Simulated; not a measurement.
The numbers below are computed, except where a source is named.
Species: the lawrencium ion Lr2+. Configuration: [Rn] 5f14 7s1 (the NIST ground configuration). Code: a radial shooting solver on a logarithmic mesh with Libxc functionals. Model: scalar-relativistic Kohn-Sham, Wu-Cohen GGA, spin-polarised, spherical densities, point nucleus; open shells are filled with parallel spins first (spin-orbit coupling, left out, can overturn this in heavy ions). Some entries of the table are withheld. Estimate them.

orbital  occ.  eigenvalue (eV)  <r> (bohr)
1s up       1        -154355.6     0.01138
1s down     1        -154355.6     0.01138
2s up       1        -30213.72     0.04776
2s down     1        -30213.71     0.04776
2p up       3        -23844.23     0.04634
2p down     3        -23844.23     0.04634
3s up       1        -7902.940      0.1238
3s down     1        -7902.938      0.1238
3p up       3        -6181.520      0.1312
3p down     3        -6181.518      0.1312
3d up       5        -4963.385      0.1202
3d down     5        -4963.383      0.1202
4s up       1        -2152.073      0.2653
4s down     1        -2152.067      0.2653
4p up       3        -1593.792      0.2917
4p down     3        -1593.783      0.2917
4d up       5        -1129.558      0.3013
4d down     5        -1129.549      0.3013
4f up       7        -669.2093      0.2897
4f down     7        -669.2022      0.2897
5s up       1        -516.3020      0.5342
5s down     1        -516.2977      0.5342
5p up       3        -335.8134      0.6103
5p down     3        -335.8089      0.6103
5d up       5        -174.5058      0.7020
5d down     5        -174.4942      0.7020
6s up       1         -87.7042       1.170
6s down     1         -87.6436       1.169
6p up       3              (1)       1.499
6p down     3              (2)       1.490
5f up       7         -28.2652      0.9885
5f down     7         -28.2019      0.9845
7s up       1         -18.7625       2.960
7s down     0         -17.5490       2.944
6d up       0         -15.9135       2.420
6d down     0         -15.0455       2.368
7p up       0         -11.8498       3.943

Answer. 
(1) 6p up eigenvalue (eV): -46.3499
(2) 6p down eigenvalue (eV): -46.1310

Timing: the run behind this took 0.46 s on one thread (processor not recorded).
